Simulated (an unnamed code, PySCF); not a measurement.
Molecule: BiF3, net charge 0, triplet state. 
Structure (B3LYP-D3(BJ)/def2-TZVP (unnamed code) minimum search):
```xyz
4

Bi     0.0000     0.0000     0.0000
F     -1.7330    -1.1405     0.0555
F     -0.0535     1.9969     0.5625
F      1.7865    -0.8565    -0.6179
```
Charge 0, spin multiplicity 3.

Total electronic energies in hartree. Conventions: valence correlation only, UHF/UKS for unpaired electrons, spin-orbit terms neglected. Frozen are the shells of the preceding noble gas and the d and f shells that filled before the atom's block. Past Kr the def2 sets carry scalar-relativistic core potentials. CBS(X,Y): correlation extrapolated as X^-3; Hartree-Fock from the larger set. The bracket is a focal-point correction in the basis named.

```tsv
level	program	energy (Eh)
HF/def2-TZVPD	PySCF	-511.94214
HF/def2-QZVPP	unnamed code	-511.95818
HF/def2-QZVPPD	unnamed code	-511.95857
SVWN5/def2-TZVPD	unnamed code	-512.10851
PBE-D4/def2-TZVPD	unnamed code + dftd4	-514.03045
BLYP/def2-TZVPD	unnamed code	-514.23984
revPBE-D4/def2-TZVPD	unnamed code + dftd4	-514.26091
r2SCANh/def2-TZVPD	unnamed code	-514.19970
M06-2X/def2-TZVPD	PySCF	-514.01406
B2GP-PLYP-D4/def2-TZVPD	unnamed code + dftd4	___
PBE-QIDH/def2-TZVPD	unnamed code	___
RI-MP2/def2-QZVPP	unnamed code	-512.90230
CCSD(T)/def2-SVP	unnamed code	___
CCSD(T)/def2-SVPD	unnamed code	-512.28163
RI-MP2/CBS(def2-TZVPP,def2-QZVPP)+[CCSD(T)-MP2]/def2-TZVPP	unnamed code	-512.9954
```

Problem. Complete the blanks.

Solution. 
- B2GP-PLYP-D4/def2-TZVPD, energy (Eh): -513.63783
- PBE-QIDH/def2-TZVPD, energy (Eh): -513.58703
- CCSD(T)/def2-SVP, energy (Eh): -512.19556
